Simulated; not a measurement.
`CB(O)F` + HI → `CB(F)I` + H₂O at 700 K and 1 bar (ligand exchange at a B–O bond).

Program: an electronic-structure code. Geometries: PBE0-D4/def2-TZVP. ΔE: electronic, gas phase. CBS: MP2 limit from def2 TZ/QZ plus the TZ coupled-cluster correction, frozen cores. This one scheme is used for every species. Elements past krypton have def2 core potentials. For I outer-core shells are correlated without core-valence functions, which leaves a few kJ/mol of doubt a bond. One conformer a species, not always the lowest.

```tsv
species	CCSD(T)/CBS energy (Eh)	H − E (kJ/mol)	S (J/(mol·K))
`CB(O)F`	-240.35473	209.9	377.9
HI	-298.03592	34.6	231.7
`CB(F)I`	-461.98270	169.1	411.6
H₂O	-76.37941	80.5	218.4
```

H − E and S are ideal-gas, rigid-rotor, harmonic terms from PBE0-D4/def2-TZVP, for one conformer and one mirror image of each species. 1 Eh = 2625.50 kJ/mol, R = 8.31446 J/(mol·K).

By hand: ΔE, ΔH, ΔS and ΔG.

ΔE = (-461.98270) + (-76.37941) − (-240.35473) − (-298.03592) = 0.02854 Eh = 74.9 kJ/mol. Δ(H − E) = 169.1 + 80.5 − 209.9 − 34.6 = 5.1, so ΔH = 80.0 kJ/mol. ΔS = 411.6 + 218.4 − 377.9 − 231.7 = 20.4 J/(mol·K). ΔG = 80.0 − 700 × (20.4)/1000 = 65.7 kJ/mol.

By hand: the equilibrium constant, and the temperature at which ΔG would vanish if ΔH and ΔS stayed fixed.

log₁₀ K = −ΔG/(RT ln 10) = -4.9. ΔG = 0 at ΔH/ΔS = 3922 K, far beyond where these terms or the molecules hold.

ΔH outweighs TΔS. A doubt of 5 kJ/mol in ΔE shifts log₁₀ K by 0.4 here. Other conformers and mirror images would add mixing entropy, several J/(mol·K) or more a flexible species. Modes under 60 cm⁻¹, often nearly free rotors, make the harmonic entropy too high. These are equilibria of isolated gas molecules and say nothing of rates. Largest T1 diagnostic: 0.012 (customary marks: 0.02 for closed shells, 0.045 for open ones).

Wall times of runs on species here (2 to 8 atoms): PBE0-D4/def2-TZVP relaxation (4 runs), 0.8 s to 2.2 min each; PBE0-D4/def2-TZVP vibrational analysis (4 runs), 0.8 s to 2.4 min each. They ran on 2 threads (processor not recorded). The program was a development build.
